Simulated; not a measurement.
Values are calculated unless marked as measured or tabulated.
I3+, configuration [Kr] 4d10 5s2 5p2.

Level of theory: scalar-relativistic Kohn-Sham, r2SCAN, spin-polarised, spherical densities, finite nucleus; open shells are filled with parallel spins first (spin-orbit coupling, left out, can overturn this in heavy ions); meta-GGA in the generalised Kohn-Sham scheme; Fermi nuclear charge, rms radius 4.75 fm (a radial shooting solver on a logarithmic mesh with Libxc functionals).

Energy parts (hartree):
total: -7114.92365
kinetic: 7468.31492
electron-nucleus: -17155.71184
Hartree: 2753.11567
exchange-correlation: -180.64240

Orbitals (lengths in bohr, moments of r in powers of bohr):
orbital,occ.,eigenvalue (hartree),<r>,<r^2>
1s up,1,-1215.467,0.02723,0.001005
1s down,1,-1215.462,0.02723,0.001005
2s up,1,-189.4323,0.1171,0.01619
2s down,1,-189.4318,0.1171,0.01619
2p up,3,-170.0334,0.1025,0.01283
2p down,3,-170.0303,0.1025,0.01283
3s up,1,-39.43494,0.3134,0.1123
3s down,1,-39.43244,0.3134,0.1123
3p up,3,-33.10701,0.3117,0.1127
3p down,3,-33.10354,0.3117,0.1127
3d up,5,-23.64477,0.2886,0.09855
3d down,5,-23.64113,0.2886,0.09853
4s up,1,-7.98913,0.7405,0.6190
4s down,1,-7.98077,0.7409,0.6196
4p up,3,-5.99443,0.7919,0.7140
4p down,3,-5.98698,0.7918,0.7135
4d up,5,-3.07385,0.9178,0.9852
4d down,5,-3.06208,0.9130,0.9722
5s up,1,-1.76669,1.846,3.810
5s down,1,-1.66571,1.826,3.739
5p up,2,-1.30594,2.104,4.957
5p down,0,-1.19451,2.075,4.822

The highest occupied level is 5p up at -35.536 eV. For comparison, the ionisation energy in NIST's Atomic Spectra Database is 40.36 eV (measured). In exact Kohn-Sham theory the highest level is minus the ionisation energy, but local and semilocal functionals leave it too shallow, through self-interaction and a potential that decays too fast; potentials with the right tail come closer. Summed over all electrons, <r^2> = 34.77 bohr^2, which gives a Langevin (diamagnetic) susceptibility term of -27.5 x 10^-6 cm^3/mol. The electron density at the nucleus is 2.569e+05 e/bohr^3 (large components only). The spin density at the nucleus is -3.279 e/bohr^3 (1s -0.613, 2s 0.249, 3s 0.372, 4s 1.212, 5s -4.499). The density falls to 0.001 e/bohr^3 at r = 3.64 bohr.

Cost: the run behind this needed 0.14 s (wall time) on one thread (processor not recorded).
